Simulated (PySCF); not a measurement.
PySCF was given this input:
```python
from pyscf import gto, scf, mp

mol = gto.Mole()
mol.atom = '''
    C     0.00000000    0.00000000    0.00000000
    H    -0.02919909    1.10223453   -0.00753304
    H     0.96917603   -0.52580274    0.00772045
    H    -0.93997694   -0.57643180   -0.00018741
'''
mol.basis = 'def2-svp'
mol.charge = 1
mol.verbose = 4
mol.build()

mf = scf.RHF(mol)
mf.kernel()

pt = mp.MP2(mf, frozen=1)
pt.kernel()
print('E(MP2) = %.10f' % pt.e_tot)
```

### Question
What does this run give for the number of basis functions, SCF-reference Mulliken (on the basis functions themselves) charges in atom order, SCF-reference HOMO-LUMO gap, total energy?

### Answer

```json
{
 "number_of_basis_functions": "29",
 "SCF-reference Mulliken (on the basis functions themselves) charges in atom order": "C1 0.31, H2 0.23, H3 0.23, H4 0.23",
 "SCF-reference HOMO-LUMO gap": "18.08 eV",
 "total_energy": "-39.3091 Eh"
}
```
